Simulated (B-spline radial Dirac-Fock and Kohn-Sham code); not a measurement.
Form factor and incoherent scattering function of Ce²²⁺

System: the Ce²²⁺ ion in the configuration [Ar] 3d10 4s2 4p6.

The computed values come from a radial finite-basis atomic code: Dirac-Fock densities. f₀ is the Fourier transform of the spherical electron density, S the Waller-Hartree incoherent function, and s = sin θ/λ. The electron scattering factor follows from the Mott-Bethe formula f_e = 0.023934 Å⁻¹·(Z − f₀)/s².

```csv
s (Å⁻¹),f₀,S,f_e (Å)
0,36.000,0.000,–
0.09,35.716,0.284,65.847
0.11,35.577,0.421,44.354
0.13,35.411,0.582,31.990
0.16,35.116,0.869,21.395
0.2,34.637,1.324,13.979
0.24,34.070,1.851,9.943
0.29,33.251,2.589,7.043
0.36,31.936,3.722,4.813
0.44,30.266,5.087,3.429
0.54,28.055,6.798,2.458
0.67,25.206,8.927,1.748
0.82,22.221,11.187,1.274
1.01,19.100,13.699,0.913
1.23,16.293,16.100,0.660
1.51,13.475,18.575,0.467
1.86,10.592,21.188,0.328
2.28,7.998,23.816,0.230
2.8,6.112,26.364,0.158
3.43,5.020,28.619,0.108
4.21,4.179,30.563,0.073
5.17,3.226,32.154,0.049
6.35,2.289,33.342,0.033
```

f₀ starts at the number of electrons, 36, and has fallen to half at s ≈ 1.10 Å⁻¹. The sum of ⟨r²⟩ over the electrons is 4.803 bohr². For an ion f_e diverges as s goes to zero, because of the net charge.
